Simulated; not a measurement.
Task: All-electron atom: Pa in [Rn] 5f2 6d1 7s2. All-electron calculation, scalar-relativistic Kohn-Sham, PBEsol, spin-unpolarised, spherical densities, point nucleus; hard spherical wall at 10 bohr. Program: a radial shooting solver on a logarithmic mesh with Libxc functionals. Some entries of the table are withheld. Estimate them.

orbital,occ.,eigenvalue (eV),<r^2> (bohr^2)
1s,2,-113017.9,0.0002695
2s,2,-21042.93,(1)
2p,6,-17537.87,0.003592
3s,2,-5291.929,0.02585
3p,6,-4316.756,0.02764
3d,10,(2),0.02299
4s,2,-1337.735,0.1198
4p,6,-1019.206,0.1396
4d,10,-694.6343,0.1527
4f,14,-348.7318,0.1539
5s,2,-294.4491,0.5193
5p,6,-196.6671,0.6618
5d,10,-92.8992,0.9342
6s,2,-45.5613,2.541
6p,6,-22.2501,3.915
7s,2,-4.0639,(3)
6d,1,-2.2405,12.56
5f,2,-2.2070,3.362
7p,0,-0.7457,(4)
7d,0,3.2378,40.34
6f,0,4.1346,41.18

Result: 
(1) 2s <r^2> (bohr^2): 0.004035
(2) 3d eigenvalue (eV): -3458.926
(3) 7s <r^2> (bohr^2): 18.32
(4) 7p <r^2> (bohr^2): 29.10

Cost: the calculation behind this took 0.23 s on one thread (processor not recorded).
